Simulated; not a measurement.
Q: The table gives one normalised radial function P(r) = r R(r) of U0.5+ in [Rn] 5f(up 1.5, down 1.5) 6d(up 0.5, down 0.5) 7s(up 1, down 0.5) (r in bohr). All-electron calculation, scalar-relativistic Kohn-Sham, SCAN, spin-polarised, spherical densities, finite nucleus; meta-GGA in the generalised Kohn-Sham scheme; Fermi nuclear charge, rms radius 5.8571 fm. Program: a radial shooting solver on a logarithmic mesh with Libxc functionals.

r,P
0.0007524,0.0013
0.000883,0.0017
0.001036,0.0022
0.001216,0.0029
0.001427,0.0037
0.001661,0.0047
0.001949,0.0061
0.002288,0.0078
0.002685,0.0101
0.00315,0.0129
0.003697,0.0165
0.004339,0.0211
0.005091,0.0268
0.005975,0.0339
0.007011,0.0425
0.008228,0.0530
0.009656,0.0654
0.01124,0.0790
0.01319,0.0950
0.01548,0.1121
0.01817,0.1292
0.02132,0.1447
0.02502,0.1559
0.02936,0.1596
0.03445,0.1520
0.04043,0.1291
0.04744,0.0882
0.05568,0.0291
0.06534,-0.0443
0.07667,-0.1215
0.08926,-0.1839
0.1047,-0.2188
0.1229,-0.2032
0.1442,-0.1273
0.1693,0.0012
0.1986,0.1505
0.2331,0.2707
0.2736,0.3091
0.321,0.2323
0.3767,0.0486
0.4421,-0.1890
0.5188,-0.3884
0.6088,-0.4632
0.7088,-0.3758
0.8318,-0.1305
0.9761,0.2118
1.145,0.5452
1.344,0.7769
1.577,0.8714
1.851,0.8278
2.172,0.6867
2.549,0.5046
2.992,0.3279
3.511,0.1893
4.12,0.0966
4.796,0.0425
5.628,0.0147
6.605,0.0046
7.751,0.0011
9.096,0.0002
10.67,0.0000
12.53,0.0000

Which n and l does it have? It may be an empty orbital.

A: n = 6, l = 1: the number of nodes gives n - l - 1 = 4, the rise at small r (about r^(l+1), flatter next to the nucleus through relativity) gives l, and the extent must fit the shell. The curve is that of 6p up; the table hardly tells the two spins apart. 6p up: eigenvalue -26.336 eV, 4 radial nodes at r = 0.0595, 0.169, 0.390, 0.887 bohr, <r> = 1.84 bohr, 90 % of the charge inside 2.66 bohr.

Timing: the calculation behind this took 0.43 s (wall time) on one thread (processor not recorded).
